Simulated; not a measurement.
Ar, configuration [He] 2s2 2p4 3s2 3p6 4f2 (not the ground configuration).

Calculated with a radial shooting solver on a logarithmic mesh with Libxc functionals: scalar-relativistic Kohn-Sham, r2SCAN, spin-polarised, spherical densities, finite nucleus; open shells are filled with parallel spins first; meta-GGA in the generalised Kohn-Sham scheme; Fermi nuclear charge, rms radius 3.4274 fm.

Energy parts (Ry):
total: -1019.41454
kinetic: 1025.06184
electron-nucleus: -2378.88925
Hartree: 390.66177
exchange-correlation: -56.24890

Orbitals (lengths in bohr, moments of r in powers of bohr; r(max) is where P^2 peaks):
orbital  occ.  eigenvalue (Ry)   r(max)
1s up       1        -238.9308  0.05608
1s down     1        -238.4145  0.05603
2s up       1        -28.03233   0.3295
2s down     1        -27.10824   0.3309
2p up       3        -23.41760   0.2704
2p down     1        -22.33124   0.2728
3s up       1         -3.98684    1.055
3s down     1         -3.92675    1.065
3p up       3         -2.74830    1.090
3p down     3         -2.67920    1.108
4f up       2         -0.04543    9.398

The highest occupied level is 4f up at -0.618 eV. The density falls to 0.001 e/bohr^3 at r = 3.06 bohr. The electron density at the nucleus is 4395 e/bohr^3 (large components only). The spin density at the nucleus is -0.761 e/bohr^3 (1s -5.978, 2s 4.425, 3s 0.792). Spin moment in Bohr magnetons: 4. Summed over all electrons, <r^2> = 289.8 bohr^2, which gives a Langevin (diamagnetic) susceptibility term of -229 x 10^-6 cm^3/mol.

Empty levels of this run are not shown, since the potential may be unsettled where no density lies.

Cost: the calculation behind this took 0.41 s of wall time on one thread (processor not recorded).
